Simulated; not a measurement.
Program: an electronic-structure code.

input.yaml

```yaml
accuracy: low
crystal:
  lattice:
    - [7.74, 0.0, 0.0]
    - [-3.87, 6.703037, 0.0]
    - [0.0, 0.0, 13.9]
  atoms:
    - { symbol: Sn, position: [0.00132138, 0.01423514, 0.16885261] }
    - { symbol: Se, position: [0.34337933, 0.17432647, 0.27862228] }
    - { symbol: Se, position: [0.16567497, 0.33069259, 0.05551092] }
    - { symbol: Sn, position: [-0.01003829, 0.50438594, 0.16815852] }
    - { symbol: Se, position: [0.32396491, 0.66392895, 0.27326426] }
    - { symbol: Se, position: [0.15945519, 0.84143285, 0.04871176] }
    - { symbol: Sn, position: [0.49589476, 0.01083502, 0.16155214] }
    - { symbol: Se, position: [0.84921365, 0.18248912, 0.27484377] }
    - { symbol: Se, position: [0.65368691, 0.3378999, 0.045546] }
    - { symbol: Sn, position: [0.50238947, 0.51212762, 0.16892724] }
    - { symbol: Se, position: [0.83893364, 0.68459197, 0.28339183] }
    - { symbol: Se, position: [0.62930889, 0.81827795, 0.04975425] }
    - { symbol: "N", position: [-0.02053901, 0.59740115, 0.50866342] }
    - { symbol: "N", position: [-0.06895909, 0.538373, 0.58153161] }
basis:
  ecutwfc: 420.0
kpoints:
  mp_grid: { grid: [2, 2, 1] }
hamiltonian:
  xc: pbe
  dispersion: d3bj
scf:
  occupations: { method: fermi_dirac, width: 0.05 }
  lower_state_search: "off"
  max_iter: 52
md:
  timestep: 1
  n_steps: 25
  ensemble: nve
  temperature: 450.0
  initial_velocities: maxwell_boltzmann
  seed: 765936
  friction: 0.01
```

Launched with:

```bash
$ dft run input.yaml --threads 2 --pin off --max-ram 5120MiB --backend cpu --events-out ev --progress --plain --runs-dir out
```

**Question.** What happens when this is run?

**Answer.** The input was rejected before any iteration.

```
Error: invalid value for `md.friction`: only applies to ensemble: nvt_langevin or npt_langevin — drop it or switch ensemble
```

Run time: the PBE-D3(BJ) dynamics run behind this (14 atoms in its input) lasted 0.03 s of wall time on 2 threads of Intel Xeon Platinum 8259CL (Skylake/Cascade Lake). The host was shared, and the program was a development build.
